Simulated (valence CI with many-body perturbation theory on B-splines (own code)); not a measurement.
# Ac²⁵⁺: what the settings do

Calculated by configuration interaction combined with many-body perturbation theory (CI+MBPT): four valence electrons over a frozen Dirac-Fock core [Kr] 4d10 4f14, a basis of 6 s, 6 p, 5 d, 3 f, 1 g functions for each j, with the one-electron correlation potential Σ1 (screened to all orders), the two-electron term Σ2, the three-electron term Σ3, Breit, model QED; selected single and double excitations, second order for the rest, scaled by the run's own slope (own B-spline code, finite nucleus).

No measured levels were compared; by estimate levels hold to about 250 cm⁻¹ or 0.2 % of their energy and the worst to 1 %, as in measured heavy ions of charge 2 to 7. The list stops below the first excitations out of the core.

The reference run has the lowest level (5s^2 5p1/2^2) J=0 and an ionisation energy of 767.783 eV. Its largest variational space holds 5851 state functions.

Levels are named by their leading jj configuration (3d3/2^4 stands for four electrons in 3d with j = 3/2), which in mixed levels can hold well under half, so a name can repeat and another be missing.

Changed runs:
A. scale of Σ1 1 → 0
B. Davidson tolerance 2e-05 → 0.0003
C. Breit term on → off; QED terms on → off
D. start configuration 5s2 5p2 → 5s2 6p2 (bad on purpose)

Excitation energies of the reference run in cm⁻¹, and shifts in cm⁻¹:

```csv
Level,Reference,A,B,C
(5s^2 5p1/2 5p3/2) J=1,418571,-4985,0,+4523
(5s^2 5p1/2 5p3/2) J=2,438219,-5010,0,+4577
(5s^2 5p3/2^2) J=2,872254,-10009,0,+9058
(5s 5p1/2^2 5p3/2) J=2,899185,-5640,0,+6135
(5s^2 5p3/2^2) J=0,914968,-10051,0,+8987
(5s 5p1/2^2 5p3/2) J=1,963585,-5756,0,+6106
Ionisation energy (eV),767.783,-2.847,0,+1.188
```

No effect on these energies: B.

Run D: It gave no result: the start configuration must fill the lowest shells above the core. The program said: "6p is not the lowest shell of its kind above the core".

Cost: 3 of the runs behind this took 84 to 85 s of wall time each, on one thread of Intel Xeon Platinum 8259CL (Skylake/Cascade Lake). The hosts were shared with other jobs, which can slow a run.
